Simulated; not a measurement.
Born–Oppenheimer molecular dynamics of H4O2Sn (7 atoms, charge 0, multiplicity 1). It starts at the highest image of a converged band. Of that band: The profile has 2 maxima (images 2, 6) with wells between them (image 5): this band takes more than one step, which may be the mechanism or a detour left from its start path. Neighbouring images differ by up to 2.8 eV, so the band resolves the path poorly. A vibrational analysis at the climbing image gives one clearly imaginary mode, 1211i cm⁻¹: a first-order saddle point.

Level of theory: RKS PBE-D4/def2-SVP.

```
ensemble                      : NVE (velocity Verlet)
time step                     : 0.5 fs
steps asked                   : 200
starting velocities drawn for : 100 K
seed                          : 10012
```

Frames 0.5 fs apart, positions in Å, forces in eV/Å.

Velocities at 60 fs (Å/ps):

```
Sn -1.05 0.19 1.24
H 18.86 -11.77 -99.72
H 83.07 6.04 12.13
O 0.03 5.02 -3.04
H 11.59 2.67 12.57
O -0.73 -6.61 -2.92
H 21.04 5.88 23.10
```

```xyz
7
Properties=species:S:1:pos:R:3:forces:R:3 time_fs=60 energy_less_start_eV=-1.008 T=1660
Sn 0.277 -0.099 -0.481 0.77 -0.17 -1.37
H 1.920 0.003 0.401 -1.25 0.02 0.04
H 0.464 -0.291 -2.164 0.64 0.09 -0.35
O -0.777 1.540 -1.068 -0.14 0.10 0.28
H -1.152 2.325 -0.622 0.11 -0.30 0.54
O -0.650 -1.891 -0.772 -0.15 -0.05 0.35
H -1.012 -2.578 -0.182 0.02 0.30 0.50
7
Properties=species:S:1:pos:R:3:forces:R:3 time_fs=60.5 energy_less_start_eV=-1.026 T=1687
Sn 0.277 -0.099 -0.481 0.72 -0.19 -1.52
H 1.928 -0.003 0.352 -1.16 0.03 0.18
H 0.506 -0.288 -2.159 0.57 0.09 -0.35
O -0.777 1.543 -1.070 -0.12 0.07 0.30
H -1.146 2.325 -0.615 0.11 -0.32 0.53
O -0.650 -1.894 -0.773 -0.12 0.03 0.36
H -1.001 -2.574 -0.170 0.01 0.29 0.50
7
Properties=species:S:1:pos:R:3:forces:R:3 time_fs=61 energy_less_start_eV=-1.040 T=1709
Sn 0.276 -0.099 -0.480 0.65 -0.22 -1.69
H 1.933 -0.009 0.302 -1.06 0.05 0.33
H 0.550 -0.284 -2.154 0.49 0.08 -0.33
O -0.778 1.545 -1.071 -0.11 0.03 0.32
H -1.140 2.326 -0.607 0.12 -0.33 0.51
O -0.650 -1.897 -0.775 -0.11 0.09 0.38
H -0.991 -2.570 -0.157 0.01 0.29 0.48
7
Properties=species:S:1:pos:R:3:forces:R:3 time_fs=61.5 energy_less_start_eV=-1.048 T=1721
Sn 0.276 -0.099 -0.480 0.58 -0.25 -1.89
H 1.936 -0.015 0.254 -0.93 0.07 0.48
H 0.595 -0.281 -2.150 0.40 0.08 -0.28
O -0.778 1.548 -1.073 -0.09 -0.01 0.34
H -1.133 2.325 -0.598 0.12 -0.35 0.50
O -0.651 -1.901 -0.776 -0.10 0.13 0.41
H -0.980 -2.566 -0.142 0.02 0.32 0.44
7
Properties=species:S:1:pos:R:3:forces:R:3 time_fs=62 energy_less_start_eV=-1.049 T=1721
Sn 0.275 -0.099 -0.479 0.50 -0.27 -2.10
H 1.936 -0.020 0.206 -0.79 0.08 0.64
H 0.640 -0.277 -2.146 0.31 0.08 -0.23
O -0.778 1.550 -1.074 -0.07 -0.05 0.35
H -1.127 2.324 -0.587 0.12 -0.36 0.49
O -0.651 -1.904 -0.777 -0.09 0.15 0.47
H -0.970 -2.560 -0.126 0.03 0.36 0.38
7
Properties=species:S:1:pos:R:3:forces:R:3 time_fs=62.5 energy_less_start_eV=-1.041 T=1709
Sn 0.275 -0.099 -0.479 0.41 -0.30 -2.33
H 1.935 -0.025 0.160 -0.63 0.10 0.79
H 0.687 -0.273 -2.143 0.20 0.08 -0.15
O -0.778 1.553 -1.075 -0.05 -0.08 0.37
H -1.120 2.321 -0.575 0.12 -0.37 0.47
O -0.652 -1.907 -0.778 -0.10 0.16 0.55
H -0.959 -2.554 -0.110 0.06 0.41 0.30
7
Properties=species:S:1:pos:R:3:forces:R:3 time_fs=63 energy_less_start_eV=-1.024 T=1682
Sn 0.274 -0.099 -0.478 0.31 -0.33 -2.55
H 1.932 -0.030 0.116 -0.46 0.12 0.95
H 0.734 -0.269 -2.141 0.09 0.08 -0.07
O -0.778 1.556 -1.077 -0.04 -0.12 0.39
H -1.112 2.318 -0.562 0.12 -0.38 0.45
O -0.652 -1.910 -0.780 -0.10 0.17 0.63
H -0.948 -2.546 -0.093 0.08 0.46 0.21
7
Properties=species:S:1:pos:R:3:forces:R:3 time_fs=63.5 energy_less_start_eV=-0.997 T=1641
Sn 0.274 -0.099 -0.478 0.22 -0.35 -2.77
H 1.927 -0.035 0.074 -0.28 0.13 1.09
H 0.781 -0.265 -2.139 -0.04 0.08 0.01
O -0.778 1.558 -1.078 -0.02 -0.16 0.42
H -1.105 2.314 -0.548 0.12 -0.39 0.42
O -0.653 -1.914 -0.781 -0.11 0.17 0.72
H -0.937 -2.538 -0.075 0.10 0.51 0.11
7
Properties=species:S:1:pos:R:3:forces:R:3 time_fs=64 energy_less_start_eV=-0.961 T=1586
Sn 0.274 -0.099 -0.478 0.12 -0.37 -2.97
H 1.923 -0.040 0.035 -0.09 0.15 1.22
H 0.828 -0.260 -2.136 -0.16 0.08 0.08
O -0.778 1.560 -1.079 0.00 -0.19 0.44
H -1.097 2.309 -0.533 0.12 -0.40 0.40
O -0.653 -1.917 -0.781 -0.10 0.18 0.82
H -0.926 -2.528 -0.057 0.12 0.56 0.00
7
Properties=species:S:1:pos:R:3:forces:R:3 time_fs=64.5 energy_less_start_eV=-0.918 T=1519
Sn 0.273 -0.099 -0.477 0.03 -0.39 -3.14
H 1.918 -0.044 -0.001 0.09 0.16 1.34
H 0.875 -0.256 -2.134 -0.28 0.08 0.16
O -0.778 1.563 -1.080 0.01 -0.22 0.47
H -1.089 2.303 -0.518 0.12 -0.42 0.36
O -0.654 -1.920 -0.782 -0.10 0.20 0.90
H -0.914 -2.517 -0.039 0.13 0.59 -0.09
7
Properties=species:S:1:pos:R:3:forces:R:3 time_fs=65 energy_less_start_eV=-0.869 T=1443
Sn 0.273 -0.099 -0.477 -0.05 -0.40 -3.29
H 1.913 -0.048 -0.034 0.25 0.17 1.45
H 0.921 -0.251 -2.131 -0.41 0.08 0.22
O -0.778 1.565 -1.081 0.03 -0.25 0.50
H -1.080 2.296 -0.501 0.13 -0.43 0.32
O -0.654 -1.923 -0.783 -0.08 0.24 0.97
H -0.902 -2.505 -0.021 0.13 0.60 -0.17
7
Properties=species:S:1:pos:R:3:forces:R:3 time_fs=65.5 energy_less_start_eV=-0.816 T=1363
Sn 0.272 -0.099 -0.477 -0.12 -0.41 -3.39
H 1.909 -0.051 -0.063 0.40 0.17 1.53
H 0.966 -0.245 -2.128 -0.52 0.08 0.27
O -0.778 1.568 -1.082 0.04 -0.27 0.54
H -1.071 2.288 -0.483 0.13 -0.45 0.28
O -0.655 -1.926 -0.783 -0.05 0.30 1.02
H -0.890 -2.491 -0.004 0.12 0.59 -0.23
```

Of the whole run (100 fs, mean temperature of the second half 1717 K): The conserved energy stayed within 0.21 meV per atom of its start (net change 0.047 meV per atom), so the integration is sound. The kinetic energy rose, since the run started high on the potential surface and went downhill. A run of 0.1 ps of so small a system gives no equilibrium averages. The orbitals stay closed-shell, which can raise the energy where a bond breaks towards radicals; this wasn't checked here.

Run time: 5.7 min on 1 thread of Arm Neoverse V2, with other jobs on the host, peak memory 0.14 GiB.
